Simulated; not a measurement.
Reactions of CH10AlBSi2, SMILES `[AlH2][SiH2]BC[SiH3]`.

Computed with an electronic-structure code on PBE0-D4/def2-TZVP structures; ΔE is electronic, products minus reactants. CBS: MP2 limit from def2 TZ/QZ plus the TZ coupled-cluster correction, frozen cores. This one scheme is used for every species, atoms too. Functionals use def2-TZVPP. B3LYP here is the variant with VWN-RPA as its local correlation; programs differ in this. Open shells (•) are unrestricted, without spin–orbit coupling. Spin–orbit coupling would lower the free atoms: a little for Al, B, C, Si. For Ge outer-core shells are correlated without core-valence functions, so the limit isn't a true one: a few kJ/mol of doubt a bond, and 10 to 20 or more in all where bonds break to atoms. Scalar relativity is left out up to krypton. Each species was taken in one conformer, which may not be the lowest.

```csv
reaction,MP2/CBS(def2) (kJ/mol),ωB97X-V (kJ/mol),B3LYP-D4 (kJ/mol),PBE0-D4 (kJ/mol),CCSD(T)/CBS(def2) (kJ/mol)
`[AlH2][SiH2]BC[SiH3]` + `S[CH2][GeH3]` → `[SiH3]S[CH2][GeH3]` + `CB[SiH2][AlH2]`,-43,-40,-41,-41,-40
`[AlH2][SiH2]BC[SiH3]` → Al• + B• + C• + 10 H• + 2 Si•,4643,4699,4669,4643,4660
`[AlH2][SiH2]BC[SiH3]` → `C[SiH2][B]([AlH2])[SiH3]`,59,52,53,54,53
`[AlH2][SiH2]BC[SiH3]` + `C=N` → `C=NBC[SiH3]` + `[AlH2][SiH3]`,-111,-110,-119,-109,-106
`[AlH2][SiH2]BC[SiH3]` + H₂ → `CB[SiH2][AlH2]` + SiH₄,4,-10,-9,-5,-4
`[AlH2][SiH2]BC[SiH3]` + `BO` → `BOB[SiH2][AlH2]` + `C[SiH3]`,-78,-85,-92,-80,-81
`[AlH2][SiH2]BC[SiH3]` + CH₃OH → `CO[SiH2][AlH2]` + `BC[SiH3]`,-84,-82,-80,-62,-78
`[AlH2][SiH2]BC[SiH3]` + `OC(O)(O)O` → `OC(O)(O)O[SiH3]` + `CB[SiH2][AlH2]`,-65,-67,-68,-55,-65
`[AlH2][SiH2]BC[SiH3]` → `CB[SiH2][AlH2]` + `[SiH2]`,274,260,245,263,252
`[AlH2][SiH2]BC[SiH3]` + CH₄ → `CB[SiH2][AlH2]` + `C[SiH3]`,26,20,23,23,24
```

Largest T1 diagnostic: 0.018, for Al•.

Wall-clock times of runs on species here (2 to 15 atoms): PBE0-D4/def2-TZVPP single point (20 runs), 0.05 to 5.5 s each; B3LYP-D4/def2-TZVPP single point (20 runs), 0.1 to 8.5 s each; wB97X-V/def2-TZVPP single point (20 runs), 0.15 to 15 s each; PBE0-D4/def2-TZVP relaxation (20 runs), 0.15 s to 2.9 min each; PBE0-D4/def2-TZVP vibrational analysis (17 runs), 0.15 s to 4.4 min each; CCSD(T)/def2-TZVPP single point (20 runs), 0.1 s to 19 min each. They ran on 2 to 4 threads of Arm Neoverse V1 or Arm Neoverse V2 (where recorded). Some hosts were shared, so the times are rough. The program was a development build.
